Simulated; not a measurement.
Consider the redistribution: `C[O][GeH]([OH])[F]` + `CO[SiH](F)C#N` → `[OH][GeH2][F]` + `CO[Si](F)(C#N)OC`.

Program: an electronic-structure code. Geometries: PBE0-D4/def2-TZVP. ΔE: electronic, gas phase. CCSD(T)/CBS adds triple-zeta CCSD(T) − MP2 to the extrapolated MP2 energy (def2 sets, frozen cores). Functionals use def2-TZVPP. B3LYP here is the variant with VWN-RPA as its local correlation; programs differ in this. For Ge outer-core shells are correlated without core-valence functions, which leaves a few kJ/mol of doubt a bond. Scalar relativity is left out up to krypton. One conformer a species, not always the lowest.

```json
{"level": "B3LYP-D4", "ΔE (eV)": "-0.75"}
{"level": "B2PLYP", "ΔE (eV)": "-0.71"}
```

**Question.** What does CCSD(T)/CBS give? (Best estimate.)

**Answer.** The calculation gave: -0.72 eV. The listed levels differ from it by -0.03, 0.01 eV.

Largest T1 diagnostic among the species: 0.013.

In def2-TZVPP, CCSD(T) changes the Hartree–Fock value by +0.07 eV (the triples alone add +0.02 eV) and MP2 changes it by +0.08 eV. From PBE to PBE0 (25 % exact exchange), in def2-TZVPP and without D4, ΔE moves by −0.05 eV.

CCSD(T)/CBS has its own doubt, a few kJ/mol and more with outer-core shells, so smaller differences from it don't rank the levels.

Wall-clock times of runs on species here (6 to 14 atoms): PBE0-D4/def2-TZVPP single point (4 runs), 1.5 to 24 s each on 2 to 4 threads, plus one NVIDIA H100 GPU for one of the runs; PBE0-D4/def2-TZVP vibrational analysis (2 runs), 44 s to 2.8 min each on 2 to 4 threads. They ran on AMD EPYC 7R13 or Arm Neoverse V1. The hosts and some GPUs were shared with other jobs. The program was a development build.
